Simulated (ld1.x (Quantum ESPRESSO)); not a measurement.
**Building the PAW potential for helium (LDA (PZ), scalar-relativistic).**

Input for ld1.x (Quantum ESPRESSO) 7.5:

```
&input
   title='He', zed=2., rel=1, dft='PZ', iswitch=3,
   config='[He] 2p-2',
   nld=2, rlderiv=0.50, eminld=-3.0, emaxld=5.0, deld=0.02
 /
 &inputp
   pseudotype=3, lpaw=.true., tm=.true., lloc=-2, rcloc=0.35,
   nlcc=.false.,
   which_augfun='BESSEL', rmatch_augfun=0.45,
   file_pseudopw='He.UPF', file_wfcaegen='ae.wfc', file_wfcncgen='nc.wfc', file_beta='beta', file_chi='chi', file_wfcusgen='us.wfc'
 /
3
1S  1  0   2.00   0.00  0.40  0.45  0.0
1S  1  0   0.00   1.35  0.40  0.45  0.0
2P  2  1  -2.00   0.25  0.40  0.45  0.0
 &test
   configts(1)='1s2'
 /
```

Command:

```bash
ld1.x < He.in > He.out
```

Output (shortened: banner, matrices, multipoles, cross overlaps and the repeated all-electron block are left out):

```
Program LD1 v.7.5

     !!!!!!!!!!!!!!!!!!! WARNING !!!!!!!!!!!!!!!!!!!!!!!
     Message from routine ld1_readin:
     US requires at least two energies per channel 2P
     !!!!!!!!!!!!!!!!!!!!!!!!!!!!!!!!!!!!!!!!!!!!!!!!!!!
     --------------------------- All-electron run ----------------------------

     He
     scalar relativistic calculation

     atomic number is  2.00
     dft =PZ   lsd =0 sic =0 latt =0  beta=0.20 tr2=1.0E-14
     Exchange-correlation= PZ
                           (   1   1   0   0   0   0   0)
     mesh = 985 r(mesh) = 100.16840 a.u. xmin = -7.00 dx = 0.01250
     1 Ry =  13.60569312 eV, c = 137.03599908

     n l     nl                  e(Ry)          e(Ha)          e(eV)
     1 0     1S 1( 2.00)        -1.1405        -0.5702       -15.5166

     final scf error:  1.7E-15 reached in  24 iterations

     Etot =      -5.668822 Ry,      -2.834411 Ha,     -77.128253 eV

     Ekin =       5.533334 Ry,       2.766667 Ha,      75.284845 eV
     Encl =     -13.248132 Ry,      -6.624066 Ha,    -180.250014 eV
     Eh   =       3.990956 Ry,       1.995478 Ha,      54.299723 eV
     Exc  =      -1.944980 Ry,      -0.972490 Ha,     -26.462806 eV

     normalization and overlap integrals

     s(1S/1S) =  1.000000  <r> =   0.9595  <r2> =    1.2874  r(max) =   0.5666

     ------------------------ End of All-electron run ------------------------

     --------------------- Generating PAW atomic setup --------------------

      Generating local potential from pseudized AE potential:
      Matching radius rcloc =   0.3500
      Enforcing V''(0)=0 (lloc=-2)

      Local pseudo, rcloc= 0.352 Estimated cut-off energy=   231.26 Ry

      Computing core charge for PAW:
      Integrated core pseudo-charge :   0.00
      Wfc-us  1S rcutus= 0.452  Estimated cut-off energy=   213.42 Ry
      Wfc-us  1S rcutus= 0.452  Estimated cut-off energy=   219.15 Ry
      Wfc-us  2P rcutus= 0.452  Estimated cut-off energy=   331.38 Ry

     Required augmentation: BESSEL   radius:    0.450000
     Suggested rho cutoff for augmentation: 266.21 Ry

     Estimated PAW energy =   -5.668822 Ryd

     ------------------- End of pseudopotential generation -------------------

     Computing logarithmic derivative in   0.49689
     Computing logarithmic derivative in   0.49689
     Computing the partial wave expansion
     R is outside the sphere for l=    0 j= 0.00
     R is outside the sphere for l=    0 j= 0.00
     R is outside the sphere for l=    1 j= 0.00

     ---------------------- Testing the pseudopotential ----------------------

     He
     scalar relativistic calculation

     atomic number is  2.00   valence charge is  2.00
     dft = SLA  PZ   NOGX NOGC   lsd =0 sic =0 latt =0  beta=0.20 tr2=1.0E-14
     mesh = 985 r(mesh) = 100.16840 xmin = -7.00 dx = 0.01250

     n l     nl             e AE (Ry)        e PS (Ry)    De AE-PS (Ry)
     1 0     1S   1( 2.00)       -1.14045       -1.14048        0.00003

     eps = 1.4E-18  iter =  4

     Etot =      -5.668822 Ry,      -2.834411 Ha,     -77.128253 eV
     Etotps =    -5.668915 Ry,      -2.834457 Ha,     -77.129511 eV

     Ekin =       5.533282 Ry,       2.766641 Ha,      75.284144 eV
     Encl =     -13.248190 Ry,      -6.624095 Ha,    -180.250814 eV
     Ehrt =       3.990986 Ry,       1.995493 Ha,      54.300131 eV
     Ecxc =      -1.944993 Ry,      -0.972496 Ha,     -26.462972 eV

     ---------------------- End of pseudopotential test ----------------------
```

Generation and configuration tests took about 0.68 s on one core of a shared server CPU.
